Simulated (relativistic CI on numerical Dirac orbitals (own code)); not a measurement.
## Calculated levels, Rf75+

Method of calculation: Dirac-Coulomb-Breit CI, KLI orbitals optimised for each configuration, QED by a radiative potential, unscaled Slater integrals (own radial code, finite nucleus).

CI space (outside the closed core [Ar]): 3d10 4s, 3d10 4p, 3d10 4d, 3d10 4f, 3d10 5s, 3d10 5p, 3d10 5d, 3d10 5f, 3d10 5g, 3d9 4s2, 3d9 4p2, 3d8 4s 4p2, 3d10 6s, 3d9 4p 4d, 3d10 6p, 3d9 4s 4p, 3d8 4s 4d2, 3d9 4p 4f, 3d10 6d, 3d10 6f, 3d9 4d2, 3d8 4s 4f2, 3d9 4d 4f, 3d10 7s, 3d9 4s 4d, 3d9 4f2, 3d9 4s 4f, 3d10 8s, 3d8 4s2 4p, 3d9 4s 5s, 3d8 4s2 4d, 3d8 4s2 4f, 3d9 4s 5p, 3d8 4s 4p 4d, 3d9 4s 5d, 3d9 4s 5f. Levels of other configurations are missing.

The lowest level is 3d10 4s 2S_1/2, with 100 % of that term; Hund's rules for 3d10 4s give 2S with J = 1/2, in agreement.

| No. | Configuration | Term | J | E (eV) | % | jj configuration (%) |
| --- | --- | --- | --- | --- | --- | --- |
| 1 | 3d10 4s | 2S | 1/2 | 0.00 | 100 | 4s (100) |
| 2 | 3d10 4p | 2P° | 1/2 | 186.04 | 100 | 4p1/2 (100) |
| 3 | 3d10 4p | 2P° | 3/2 | 822.83 | 100 | 4p3/2 (100) |
| 4 | 3d10 4d | 2D | 3/2 | 1078.43 | 100 | 4d3/2 (100) |
| 5 | 3d10 4d | 2D | 5/2 | 1200.73 | 100 | 4d5/2 (100) |
| 6 | 3d10 4f | 2F° | 5/2 | 1463.19 | 100 | 4f5/2 (100) |
| 7 | 3d10 4f | 2F° | 7/2 | 1501.72 | 100 | 4f7/2 (100) |
| 8 | 3d10 5s | 2S | 1/2 | 2619.26 | 100 | 5s (100) |
| 9 | 3d10 5p | 2P° | 1/2 | 2709.44 | 100 | 5p1/2 (100) |
| 10 | 3d10 5p | 2P° | 3/2 | 3013.46 | 100 | 5p3/2 (100) |
| 11 | 3d10 5d | 2D | 3/2 | 3137.45 | 100 | 5d3/2 (100) |
| 12 | 3d10 5d | 2D | 5/2 | 3197.87 | 100 | 5d5/2 (100) |
| 13 | 3d10 5f | 2F° | 5/2 | 3315.94 | 100 | 5f5/2 (100) |
| 14 | 3d10 5f | 2F° | 7/2 | 3337.21 | 100 | 5f7/2 (100) |
| 15 | 3d10 5g | 2G | 7/2 | 3402.54 | 100 | 5g7/2 (100) |
| 16 | 3d10 5g | 2G | 9/2 | 3412.32 | 100 | 5g9/2 (100) |
| 17 | 3d9 4s2 | 2D | 5/2 | 3453.21 | 100 | 3d5/2^5 (100) |
| 18 | 3d9 4s 4p | 4D° | 5/2 | 3614.18 | 29 | 3d5/2^5 4s 4p1/2 (100) |
| 19 | 3d9 4s 4p | 2F° | 7/2 | 3627.28 | 42 | 3d5/2^5 4s 4p1/2 (100) |
| 20 | 3d9 4s 4p | 2F° | 5/2 | 3628.60 | 38 | 3d5/2^5 4s 4p1/2 (100) |
| 21 | 3d9 4s 4p | 2P° | 3/2 | 3630.09 | 38 | 3d5/2^5 4s 4p1/2 (100) |
| 22 | 3d9 4s2 | 2D | 3/2 | 3788.34 | 100 | 3d3/2^3 3d5/2^6 (100) |
| 23 | 3d9 4p2(1S) | 2D | 5/2 | 3820.75 | 37 | 3d5/2^5 4p1/2^2 (100) |
| 24 | 3d10 6s | 2S | 1/2 | 3934.00 | 100 | 6s (100) |
| 25 | 3d9 4s 4p | 4F° | 3/2 | 3949.67 | 64 | 3d3/2^3 3d5/2^6 4s 4p1/2 (100) |
| 26 | 3d9 4s 4p | 2F° | 5/2 | 3962.67 | 40 | 3d3/2^3 3d5/2^6 4s 4p1/2 (100) |
| 27 | 3d9 4s 4p | 2P° | 3/2 | 3966.33 | 29 | 3d3/2^3 3d5/2^6 4s 4p1/2 (100) |
| 28 | 3d9 4s 4p | 4D° | 1/2 | 3967.78 | 52 | 3d3/2^3 3d5/2^6 4s 4p1/2 (100) |
| 29 | 3d10 6p | 2P° | 1/2 | 3984.34 | 100 | 6p1/2 (100) |
| 30 | 3d10 6p | 2P° | 3/2 | 4152.94 | 100 | 6p3/2 (100) |
| 31 | 3d9 4p2(1S) | 2D | 3/2 | 4157.84 | 43 | 3d3/2^3 3d5/2^6 4p1/2^2 (100) |
| 32 | 3d10 6d | 2D | 3/2 | 4222.24 | 100 | 6d3/2 (100) |
| 33 | 3d9 4s 4p | 4F° | 9/2 | 4252.51 | 100 | 3d5/2^5 4s 4p3/2 (100) |
| 34 | 3d10 6d | 2D | 5/2 | 4256.54 | 100 | 6d5/2 (100) |
| 35 | 3d9 4s 4p | 2D° | 5/2 | 4259.49 | 42 | 3d5/2^5 4s 4p3/2 (100) |
| 36 | 3d9 4s 4p | 2D° | 3/2 | 4260.05 | 35 | 3d5/2^5 4s 4p3/2 (100) |
| 37 | 3d9 4s 4p | 4D° | 7/2 | 4260.84 | 57 | 3d5/2^5 4s 4p3/2 (100) |
| 38 | 3d9 4s 4p | 2P° | 1/2 | 4261.79 | 80 | 3d5/2^5 4s 4p3/2 (100) |
| 39 | 3d9 4s 4p | 2F° | 7/2 | 4283.14 | 72 | 3d5/2^5 4s 4p3/2 (100) |
| 40 | 3d9 4s 4p | 2P° | 3/2 | 4284.87 | 67 | 3d5/2^5 4s 4p3/2 (100) |
| 41 | 3d9 4s 4p | 2D° | 5/2 | 4288.03 | 64 | 3d5/2^5 4s 4p3/2 (100) |
| 42 | 3d10 6f | 2F° | 5/2 | 4320.95 | 100 | 6f5/2 (100) |
| 43 | 3d10 6f | 2F° | 7/2 | 4333.54 | 100 | 6f7/2 (100) |
| 44 | 3d9 4p2(3P) | 4D | 7/2 | 4447.71 | 49 | 3d5/2^5 4p1/2 4p3/2 (99) |
| 45 | 3d9 4p2(1D) | 2G | 9/2 | 4449.89 | 63 | 3d5/2^5 4p1/2 4p3/2 (95) |

Energies count from the lowest computed level; ° marks odd parity. Percentages are summed over parent terms; the parents shown are those of the largest component, closed shells are left out there. Filled j subshells are mostly left out of the jj labels.

The mean weight of the leading LS term, summed over parents, in these 45 levels is 79 %, and that of the leading jj configuration (from the same eigenvectors) 100 %, so jj coupling describes them better and the LS labels are nominal.

At this charge energies of transitions that change n are usually good to better than 1 %, and those within a shell (Δn = 0) to a few per cent.

LS names give the leading component of a level, which can be under half, so a name can repeat, a term be missing and a line seem to break the LS rules.

Run time: the calculation behind this took 3.1 s of wall time on one thread (processor not recorded).
